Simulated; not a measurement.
# Nudged elastic band run: BBrH₄O

The input (input.yaml):

```yaml
crystal:
  periodic: [false, false, false]
  atoms:
    - { symbol: B, position_ang: [0.01572, -0.219307, -0.015615] }
    - { symbol: H, position_ang: [-0.075992, -0.335164, 1.216186] }
    - { symbol: H, position_ang: [1.077332, 0.052871, -0.542505] }
    - { symbol: O, position_ang: [-1.034169, -0.477151, -0.800605] }
    - { symbol: H, position_ang: [-1.857563, -0.697225, -0.325026] }
    - { symbol: Br, position_ang: [-0.296823, 2.667268, 1.223213] }
    - { symbol: H, position_ang: [-0.156905, 1.223307, 1.427052] }
basis:
  gaussian: { orbitals: def2-SVP }
hamiltonian:
  xc: lda
neb:
  order_check: false
  images: 7
  f_tol: 0.05
  max_iterations: 60
  spring: 0.5
  final_atoms:
    - { symbol: B, position_ang: [-0.29514095, 0.61577794, -0.41718054] }
    - { symbol: H, position_ang: [0.18108493, -0.36492196, 2.466281] }
    - { symbol: H, position_ang: [0.78521582, 0.07410899, -0.57036951] }
    - { symbol: O, position_ang: [-1.46716971, 0.01722854, -0.65349779] }
    - { symbol: H, position_ang: [-1.36322388, -0.90854205, -0.94730476] }
    - { symbol: Br, position_ang: [-0.33145344, 2.4316227, 0.16226198] }
    - { symbol: H, position_ang: [0.16228722, 0.34932484, 2.14250962] }
  initial_path:
    images:
      - { positions_ang: [[0.01572, -0.219307, -0.015615], [-0.075992, -0.335164, 1.216186], [1.077332, 0.052871, -0.542505], [-1.034169, -0.477151, -0.800605], [-1.857563, -0.697225, -0.325026], [-0.296823, 2.667268, 1.223213], [-0.156905, 1.223307, 1.427052]] }
      - { positions_ang: [[0.01277789, -0.16334854, -0.01179118], [-0.05631021, -0.25096345, 1.29705877], [1.06671141, 0.04409973, -0.5554992], [-1.07975335, -0.35999819, -0.77703118], [-1.82226152, -0.73831292, -0.36872054], [-0.30143061, 2.55066024, 1.1027721], [-0.14813362, 1.13246214, 1.49591124]] }
      - { positions_ang: [[0.00983578, -0.10739009, -0.00796737], [-0.03662842, -0.16676291, 1.37793154], [1.05609082, 0.03532845, -0.56849341], [-1.1253377, -0.24284537, -0.75345735], [-1.78696004, -0.77940083, -0.41241509], [-0.30603821, 2.43405247, 0.98233119], [-0.13936223, 1.04161727, 1.56477048]] }
      - { positions_ang: [[0.00689367, -0.05143163, -0.00414355], [-0.01694663, -0.08256236, 1.45880431], [1.04547024, 0.02655718, -0.58148761], [-1.17092205, -0.12569256, -0.72988353], [-1.75165856, -0.82048875, -0.45610963], [-0.31064582, 2.31744471, 0.86189029], [-0.13059085, 0.95077241, 1.63362972]] }
      - { positions_ang: [[0.00395156, 0.00452683, -0.00031973], [0.00273516, 0.00163819, 1.53967708], [1.03484965, 0.01778591, -0.59448182], [-1.2165064, -0.00853974, -0.70630971], [-1.71635708, -0.86157667, -0.49980417], [-0.31525343, 2.20083695, 0.74144938], [-0.12181947, 0.85992754, 1.70248896]] }
      - { positions_ang: [[-0.07082157, 0.15733961, -0.10453493], [0.0473226, -0.09000185, 1.77132806], [0.97244119, 0.03186668, -0.58845374], [-1.27917223, -0.00209767, -0.69310673], [-1.62807378, -0.87331801, -0.61167932], [-0.31930343, 2.25853339, 0.59665253], [-0.05079279, 0.73227687, 1.81249413]] }
      - { positions_ang: [[-0.1455947, 0.31015238, -0.20875014], [0.09191005, -0.18164189, 2.00297904], [0.91003274, 0.04594745, -0.58242566], [-1.34183805, 0.0043444, -0.67990375], [-1.53979048, -0.88505936, -0.72355446], [-0.32335344, 2.31622982, 0.45185568], [0.02023388, 0.60462619, 1.92249929]] }
      - { positions_ang: [[-0.22036782, 0.46296516, -0.31296534], [0.13649749, -0.27328192, 2.23463002], [0.84762428, 0.06002822, -0.57639759], [-1.40450388, 0.01078647, -0.66670077], [-1.45150718, -0.8968007, -0.83542961], [-0.32740344, 2.37392626, 0.30705883], [0.09126055, 0.47697552, 2.03250445]] }
      - { positions_ang: [[-0.29514095, 0.61577794, -0.41718054], [0.18108493, -0.36492196, 2.466281], [0.78521582, 0.07410899, -0.57036951], [-1.46716971, 0.01722854, -0.65349779], [-1.36322388, -0.90854205, -0.94730476], [-0.33145344, 2.4316227, 0.16226198], [0.16228722, 0.34932484, 2.14250962]] }
```

Command:

```bash
$ dft run input.yaml --threads 1 --pin off --max-ram 2048MiB --backend cpu --events-out ev --progress --plain --runs-dir out
```

Output, in part (warnings, iteration lines, the closing report on the highest movable image, with atoms numbered from 0):

```
NEB end point (image 0): max|allowed force component| = 1.534e-2 eV/Å (the criterion of neb.relax_end_points is 1.000e-2)
NEB end point (image 8): max|allowed force component| = 2.885e-2 eV/Å (the criterion of neb.relax_end_points is 1.000e-2)
NEB iter   1: max|band force component| = 3.916e0 eV/Å  barrier→ = 1.7053 eV  barrier← = 2.3492 eV  Δτ_max = 0.2000 Å  (225 SCF iters)
NEB iter   2: max|band force component| = 1.558e0 eV/Å  barrier→ = 0.6937 eV  barrier← = 1.3376 eV  Δτ_max = 0.2000 Å  (222 SCF iters)
NEB iter   3: max|band force component| = 1.459e0 eV/Å  barrier→ = 0.4100 eV  barrier← = 1.0540 eV  Δτ_max = 0.1951 Å  (210 SCF iters)
NEB iter   4: max|band force component| = 9.953e-1 eV/Å  barrier→ = 0.4454 eV  barrier← = 1.0893 eV  Δτ_max = 0.0886 Å  (203 SCF iters)
NEB iter   5: max|band force component| = 7.420e-1 eV/Å  barrier→ = 0.4280 eV  barrier← = 1.0720 eV  Δτ_max = 0.0958 Å  (197 SCF iters)
NEB iter   6: max|band force component| = 4.461e-1 eV/Å  barrier→ = 0.3804 eV  barrier← = 1.0243 eV  CI = image 3  Δτ_max = 0.1992 Å  (188 SCF iters)
NEB iter   7: max|band force component| = 4.865e-1 eV/Å  barrier→ = 0.3733 eV  barrier← = 1.0172 eV  CI = image 3  Δτ_max = 0.0671 Å  (210 SCF iters)
NEB iter   8: max|band force component| = 2.968e-1 eV/Å  barrier→ = 0.3435 eV  barrier← = 0.9875 eV  CI = image 3  Δτ_max = 0.0999 Å  (194 SCF iters)
NEB iter   9: max|band force component| = 2.807e-1 eV/Å  barrier→ = 0.3092 eV  barrier← = 0.9531 eV  CI = image 3  Δτ_max = 0.1001 Å  (191 SCF iters)
NEB iter  10: max|band force component| = 4.268e-1 eV/Å  barrier→ = 0.2673 eV  barrier← = 0.9113 eV  CI = image 3  Δτ_max = 0.0502 Å  (194 SCF iters)
NEB iter  11: max|band force component| = 3.254e-1 eV/Å  barrier→ = 0.2457 eV  barrier← = 0.8896 eV  CI = image 3  Δτ_max = 0.0501 Å  (195 SCF iters)
NEB iter  12: max|band force component| = 3.431e-1 eV/Å  barrier→ = 0.2289 eV  barrier← = 0.8728 eV  CI = image 3  Δτ_max = 0.0500 Å  (192 SCF iters)
NEB iter  13: max|band force component| = 3.290e-1 eV/Å  barrier→ = 0.2156 eV  barrier← = 0.8595 eV  CI = image 3  Δτ_max = 0.0501 Å  (182 SCF iters)
NEB iter  14: max|band force component| = 3.065e-1 eV/Å  barrier→ = 0.2086 eV  barrier← = 0.8525 eV  CI = image 3  Δτ_max = 0.0500 Å  (188 SCF iters)
NEB iter  15: max|band force component| = 3.929e-1 eV/Å  barrier→ = 0.2127 eV  barrier← = 0.8567 eV  CI = image 3  Δτ_max = 0.0503 Å  (183 SCF iters)
NEB iter  16: max|band force component| = 5.512e-1 eV/Å  barrier→ = 0.2291 eV  barrier← = 0.8730 eV  CI = image 3  Δτ_max = 0.0250 Å  (187 SCF iters)
NEB iter  17: max|band force component| = 6.247e-1 eV/Å  barrier→ = 0.2317 eV  barrier← = 0.8756 eV  CI = image 3  Δτ_max = 0.0499 Å  (184 SCF iters)
NEB iter  18: max|band force component| = 6.813e-1 eV/Å  barrier→ = 0.2256 eV  barrier← = 0.8695 eV  CI = image 3  Δτ_max = 0.1006 Å  (196 SCF iters)
NEB iter  19: max|band force component| = 7.748e-1 eV/Å  barrier→ = 0.2243 eV  barrier← = 0.8683 eV  CI = image 3  Δτ_max = 0.1987 Å  (192 SCF iters)
NEB iter  20: max|band force component| = 5.236e-1 eV/Å  barrier→ = 0.2236 eV  barrier← = 0.8676 eV  CI = image 3  Δτ_max = 0.2000 Å  (197 SCF iters)
NEB iter  21: max|band force component| = 5.041e-1 eV/Å  barrier→ = 0.2232 eV  barrier← = 0.8672 eV  CI = image 3  Δτ_max = 0.1995 Å  (192 SCF iters)
NEB iter  22: max|band force component| = 4.929e-1 eV/Å  barrier→ = 0.2232 eV  barrier← = 0.8671 eV  CI = image 3  Δτ_max = 0.1002 Å  (184 SCF iters)
NEB iter  23: max|band force component| = 3.250e-1 eV/Å  barrier→ = 0.2231 eV  barrier← = 0.8670 eV  CI = image 3  Δτ_max = 0.1001 Å  (167 SCF iters)
NEB iter  24: max|band force component| = 1.407e-1 eV/Å  barrier→ = 0.2231 eV  barrier← = 0.8670 eV  CI = image 3  Δτ_max = 0.1992 Å  (159 SCF iters)
NEB iter  25: max|band force component| = 1.456e-1 eV/Å  barrier→ = 0.2231 eV  barrier← = 0.8670 eV  CI = image 3  Δτ_max = 0.1001 Å  (163 SCF iters)
NEB iter  26: max|band force component| = 3.686e-1 eV/Å  barrier→ = 0.2231 eV  barrier← = 0.8670 eV  CI = image 3  Δτ_max = 0.0499 Å  (159 SCF iters)
NEB iter  27: max|band force component| = 2.844e-1 eV/Å  barrier→ = 0.2231 eV  barrier← = 0.8670 eV  CI = image 3  Δτ_max = 0.0506 Å  (156 SCF iters)
NEB iter  28: max|band force component| = 2.632e-1 eV/Å  barrier→ = 0.2231 eV  barrier← = 0.8670 eV  CI = image 3  Δτ_max = 0.0501 Å  (154 SCF iters)
NEB iter  29: max|band force component| = 2.436e-1 eV/Å  barrier→ = 0.2231 eV  barrier← = 0.8670 eV  CI = image 3  Δτ_max = 0.0503 Å  (152 SCF iters)
NEB iter  30: max|band force component| = 3.636e-1 eV/Å  barrier→ = 0.2231 eV  barrier← = 0.8670 eV  CI = image 3  Δτ_max = 0.0502 Å  (152 SCF iters)
NEB iter  31: max|band force component| = 4.790e-1 eV/Å  barrier→ = 0.2231 eV  barrier← = 0.8670 eV  CI = image 3  Δτ_max = 0.1019 Å  (151 SCF iters)
NEB iter  32: max|band force component| = 6.690e-1 eV/Å  barrier→ = 0.2231 eV  barrier← = 0.8670 eV  CI = image 3  Δτ_max = 0.1894 Å  (152 SCF iters)
NEB iter  33: max|band force component| = 8.578e-1 eV/Å  barrier→ = 0.2231 eV  barrier← = 0.8670 eV  CI = image 3  Δτ_max = 0.1980 Å  (158 SCF iters)
NEB iter  34: max|band force component| = 5.824e-1 eV/Å  barrier→ = 0.2231 eV  barrier← = 0.8670 eV  CI = image 3  Δτ_max = 0.2000 Å  (155 SCF iters)
NEB iter  35: max|band force component| = 3.415e-1 eV/Å  barrier→ = 0.2231 eV  barrier← = 0.8670 eV  CI = image 3  Δτ_max = 0.1407 Å  (148 SCF iters)
NEB iter  36: max|band force component| = 4.013e-1 eV/Å  barrier→ = 0.2231 eV  barrier← = 0.8670 eV  CI = image 3  Δτ_max = 0.0694 Å  (149 SCF iters)
NEB iter  37: max|band force component| = 2.612e-1 eV/Å  barrier→ = 0.2231 eV  barrier← = 0.8670 eV  CI = image 3  Δτ_max = 0.0694 Å  (149 SCF iters)
NEB iter  38: max|band force component| = 2.381e-1 eV/Å  barrier→ = 0.2231 eV  barrier← = 0.8670 eV  CI = image 3  Δτ_max = 0.0693 Å  (146 SCF iters)
NEB iter  39: max|band force component| = 4.634e-2 eV/Å  barrier→ = 0.2231 eV  barrier← = 0.8670 eV  CI = image 3  Δτ_max = 0.0000 Å  (324 SCF iters)
Total energy: -72704.33525416 eV, -2671.8350398218 hartree
Atom 0 at    -0.001492     0.106369     0.049257 Å, force    -0.000002     0.000005     0.000029 eV/Å
Atom 1 at     0.059794    -0.307182     1.303163 Å, force     0.000004     0.000005    -0.000016 eV/Å
Atom 2 at     1.121643     0.186600    -0.396746 Å, force     0.000000    -0.000001    -0.000002 eV/Å
Atom 3 at    -1.022526    -0.368913    -0.692746 Å, force     0.000002    -0.000009    -0.000008 eV/Å
Atom 4 at    -1.889712    -0.443903    -0.256575 Å, force    -0.000002     0.000007     0.000003 eV/Å
Atom 5 at    -0.412922     2.304071     0.787999 Å, force     0.000001    -0.000005     0.000001 eV/Å
Atom 6 at    -0.183185     0.737557     1.388348 Å, force    -0.000003    -0.000001    -0.000008 eV/Å
Dipole moment:    -0.268049    -0.320278     0.283715 e Å
```

The run converged. A structure lower than the last end lies on the path between it and the top, so the climb from that side starts below the end, which may itself be a saddle point or a shallow side well. The order of the stationary point at the top wasn't checked. The orbitals stay closed-shell, which can raise the energy where a bond breaks towards radicals; this wasn't checked here.

Final band (atoms are numbered from 1 in the order of the input):

```csv
image,path coordinate (Å),energy (eV),B1–H2 (Å),Br6–H7 (Å),B1–Br6 (Å)
0,0.00,0.000,1.24,1.46,3.16
1,0.33,0.017,1.25,1.48,2.93
2,0.65,0.111,1.26,1.53,2.63
3,0.98,0.223,1.32,1.69,2.35
4,2.91,-0.694,3.10,3.05,1.92
5,4.86,-0.700,3.03,4.05,1.91
6,6.81,-0.710,4.17,4.91,1.92
7,8.68,-0.640,3.48,4.23,1.90
8,10.56,-0.644,3.08,2.92,1.91
```

The run took 4.2 min on 1 thread of Arm Neoverse V2, on a shared host, peak memory 0.14 GiB.
